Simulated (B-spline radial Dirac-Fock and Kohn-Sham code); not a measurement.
**Binding energies of Tc³⁺**

System: technetium as Tc³⁺, configuration [Kr] 4d4, inside a Watson sphere of charge -3 and radius 2.4 Å (a model of the Madelung potential; inside it an electron's potential energy is raised by 18.0 eV); nuclear rms radius 4.4112 fm (A = 97).

The run's input, task.json:

```json
{"items": [{
  "Z": 43,
  "q": 3,
  "cfg": [[1, 0, 2], [2, 0, 2], [2, 1, 6], [3, 0, 2], [3, 1, 6], [3, 2, 10], [4, 0, 2], [4, 1, 6], [4, 2, 4]],
  "A": 97,
  "rrms": 4.4112,
  "watson": [-3, 2.4],
  "do": ["binding"]
}]}
```

Launch: `python xray_run.py task.json out`

Model: Dirac-Fock (average of configuration) total-energy differences with a finite nucleus, the Breit interaction including its frequency dependence, and self-energy and vacuum-polarisation corrections. Program: a radial B-spline solver. No correlation. Energies are counted from the vacuum level.

All terms are in eV, carry their sign (relaxation lowers the binding energy) and add up to the binding energy; ⟨r⟩ is the mean radius of the orbital in the initial state.

| subshell | −ε (Koopmans) | relaxation | Breit | self-energy | vacuum polarisation | binding energy | ⟨r⟩ (bohr) |
| --- | --- | --- | --- | --- | --- | --- | --- |
| K (1s) | 21188.2 | -57.59 | -39.15 | -22.17 | 2.61 | 21071.9 | 0.034 |
| L1 (2s) | 3111.7 | -29.07 | -3.34 | -2.58 | 0.28 | 3077.0 | 0.149 |
| L2 (2p1/2) | 2860.5 | -32.04 | -5.71 | 0.23 | -0.01 | 2823.0 | 0.127 |
| L3 (2p3/2) | 2741.5 | -31.24 | -3.77 | -0.01 | -0.02 | 2706.5 | 0.132 |
| M1 (3s) | 586.5 | -10.17 | -0.42 | -0.48 | 0.05 | 575.5 | 0.413 |
| M2 (3p1/2) | 488.6 | -10.43 | -0.77 | 0.04 | 0.00 | 477.4 | 0.407 |
| M3 (3p3/2) | 467.9 | -10.12 | -0.43 | 0.00 | 0.00 | 457.4 | 0.417 |
| M4 (3d3/2) | 295.7 | -11.17 | -0.16 | 0.05 | 0.00 | 284.4 | 0.396 |
| M5 (3d5/2) | 291.8 | -11.04 | -0.03 | 0.03 | 0.00 | 280.8 | 0.399 |
| N1 (4s) | 102.3 | -2.12 | -0.06 | -0.08 | 0.01 | 100.1 | 1.059 |
| N2 (4p1/2) | 70.50 | -1.85 | -0.10 | 0.01 | 0.00 | 68.56 | 1.145 |
| N3 (4p3/2) | 67.32 | -1.75 | -0.05 | 0.00 | 0.00 | 65.53 | 1.171 |
| N4,5 (4d) | 23.54 | -0.94 | 0.01 | 0.00 | 0.00 | 22.61 | 1.520 |

For the deepest level, K (1s), the Breit terms make up -0.186 % of the binding energy, QED -0.093 % and orbital relaxation -0.273 %.

Values without a named source are computed, but for edge energies of neutral atoms, which are taken from tables.
